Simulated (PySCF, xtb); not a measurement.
Al(Me)(OH)2(OH2) (CH₇AlO₃), SMILES O.[CH3][Al]([OH])[OH] (of its parts, which are bonded in the computed structure), neutral, multiplicity 1. Other conformers were not sampled.

Harmonic wavenumbers (cm⁻¹) from GFN2-xTB (xtb) at its own minimum, in rising order: 83, 96, 128, 142, 160, 192, 226, 259, 285, 332, 360, 369, 394, 413, 571, 611, 629, 775, 881, 1341, 1430, 1490, 1497, 2970, 2984, 2995, 3531, 3585, 3816, 3824.

Problem. What does PBE0-D3(BJ)/def2-SVP run with PySCF give at its own minimum? (The exact figures need the calculation; the answer reports its results.)

Solution. 45, 70, 120, 143, 189, 204, 252, 274, 415, 435, 557, 574, 606, 666, 685, 710, 742, 801, 885, 1215, 1429, 1429, 1608, 3042, 3135, 3147, 3694, 3785, 4004, 4011. Paired by order, the mean absolute difference is 101 cm⁻¹ and the zero-point energies are 52.0 and 55.6 kcal/mol.
